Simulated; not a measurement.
Coupled-cluster diagnostics for the cluster B₈N⁺.

Geometry of the singlet (PBE0-D4/def2-SVP):

```xyz
9

N    -0.2918    0.2337    0.1575
B    -1.3987    1.1199    0.7551
B    -1.5395    0.4363   -0.6736
B     1.9554   -0.6229    0.7256
B     1.4217    0.2604    1.8755
B     0.9269   -0.7420   -0.5004
B     0.1791   -1.0861   -1.8779
B    -0.0390    0.8275    1.5258
B    -1.2140   -0.4267   -1.9877
```

Correlated methods freeze 9 core orbitals. Another isomer (singlet) lies 5.46 eV lower at PBE0-D4/def2-TZVP; other spin states weren't run for this one.

(1) Estimate the CCSD(T) correlation energy, the shares of MP2 and (T), T1 and the reference's ⟨S²⟩ for: charge 1, singlet, own geometry in def2-TZVPP; and the rough time on 4 threads of Arm Neoverse V2 on a shared host.

Answers

(1) 
```
                          state       basis  correlation (eV)  MP2 share (%)  (T) share (%)     T1  ⟨S²⟩ (pure)  wall time                                    remarks
charge 1, singlet, own geometry  def2-TZVPP           -26.327           89.6            6.8  0.031  0.00 (0.00)     15 min  large T1 (0.031), restricted SCF unstable
```
Customary marks for T1 are 0.02 (closed shells), 0.045 (open shells) and about 0.05 (3d metals). T1 exceeds 0.02 in 1 of 1 rows and 0.045 in 0; the higher it lies, the less the single-reference result can be trusted.
